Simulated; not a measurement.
Results of a calculation; reference values are marked as such.
Li I, 3 electrons, occupied as [He] 2s1. Code: a radial shooting solver on a logarithmic mesh with Libxc functionals. Model: Dirac Kohn-Sham, PBEsol, spin-unpolarised, spherical densities, finite nucleus; Fermi nuclear charge, rms radius 2.444 fm.

Unscreened Slater integrals over Kohn-Sham orbitals (eV). Large and small components are both included.

integral,value
"F0(2s1/2,2s1/2)",6.2570
"F0(2s1/2,1s1/2)",8.7415
"G0(2s1/2,1s1/2)",0.45739
"F0(1s1/2,1s1/2)",44.252

Cost: the run behind this took 0.04 s of wall time on one thread of Arm Neoverse N1. The host was shared, so the time is rough.
